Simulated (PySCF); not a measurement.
Be(Me)(GeH3) (CH₆BeGe), SMILES [CH3][Be][GeH3]. Atoms are numbered in the order given.

```xyz
9

Be     0.0000     0.0000    -1.3065
C      0.0000     0.0000    -2.9795
H     -1.0166    -0.0204    -3.3883
H      0.5260    -0.8702    -3.3883
H      0.4906     0.8906    -3.3883
Ge     0.0000     0.0000     0.8987
H      1.4194    -0.0612     1.5030
H     -0.6567     1.2598     1.5030
H     -0.7627    -1.1986     1.5030
```
Charge 0, spin multiplicity 1.

Coordinates come from a PBE0-D3(BJ)/def2-TZVP optimisation.

These are r2SCAN/def2-TZVPD in PySCF values and carry that method's errors.

Mulliken values depend strongly on the basis, most of all with diffuse functions as here. ESP charges are fitted to the potential on shells at 1.4 to 2.0 van der Waals radii. Atomic charges (e):

| atom | Mulliken | meta-Löwdin | IAO | ESP fit |
|---|---|---|---|---|
| Be1 | 0.19 | 1.13 | ? | 0.58 |
| C2 | -0.21 | -1.01 | ? | -0.84 |
| H3 | 0.09 | 0.13 | ? | 0.18 |
| H4 | 0.09 | 0.13 | ? | 0.18 |
| H5 | 0.09 | 0.13 | ? | 0.18 |
| Ge6 | -0.28 | -0.39 | -0.39 | -0.29 |
| H7 | 0.01 | -0.03 | -0.06 | 0.00 |
| H8 | 0.01 | -0.03 | -0.06 | 0.01 |
| H9 | 0.01 | -0.03 | -0.06 | 0.01 |

Problem. Fill in the missing entries. (An estimate is asked for; the answer gives what the named calculation found.)

Solution. 
- Be1, IAO: 1.29
- C2, IAO: -1.18
- H3, IAO: 0.16
- H4, IAO: 0.16
- H5, IAO: 0.16
